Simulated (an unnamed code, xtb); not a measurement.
One start relaxed at several levels (xtb for GFN2-xTB, else the unnamed code in def2-TZVP; correlated levels with the program's default frozen cores; the unnamed code runs restricted): GaCl3, start shape: trigonal planar.

```xyz
4

Ga     0.0000     0.0000     0.0000
Cl    -0.1154     1.6084    -1.4763
Cl    -1.7403    -0.4780     1.2341
Cl     1.8556    -1.1304     0.2423
```
Charge 0, spin multiplicity 1.

MP2 started from a stationary point reached with PBE0/def2-TZVP. Bonds are judged by distance (1.2 times the sum of covalent radii, 1.32 for bridging hydrogen, 1.5 where pieces are held stiffly; atoms across a flat four-ring of two O, N, S or halogen bridges, and doubly bridged s-block atoms, are not joined).

```json
[
 {"level": "GFN2-xTB", "first stationary point": "minimum", "lowering from it (kcal/mol)": "0.0", "final structure": "same bonds, trigonal planar", "point group": "D3h", "Cl–Ga bonds (Å)": "2.089", "lowest mode (cm⁻¹)": "104", "rough cost (core-s, shared machine)": "-"},
 {"level": "PBE", "first stationary point": "minimum", "lowering from it (kcal/mol)": "0.0", "final structure": "same bonds, trigonal planar", "point group": "D3h", "Cl–Ga bonds (Å)": "2.131", "lowest mode (cm⁻¹)": "118", "rough cost (core-s, shared machine)": "50"},
 {"level": "PBE0", "first stationary point": "minimum", "lowering from it (kcal/mol)": "0.0", "final structure": "same bonds, trigonal planar", "point group": "D3h", "Cl–Ga bonds (Å)": "2.113", "lowest mode (cm⁻¹)": "123", "rough cost (core-s, shared machine)": "100"},
 {"level": "MP2", "first stationary point": "minimum", "lowering from it (kcal/mol)": "0.0", "final structure": "same bonds, trigonal planar", "point group": "D3h", "Cl–Ga bonds (Å)": "2.110", "lowest mode (cm⁻¹)": "126", "rough cost (core-s, shared machine)": "200 (from a pre-relaxed start)"}
]
```
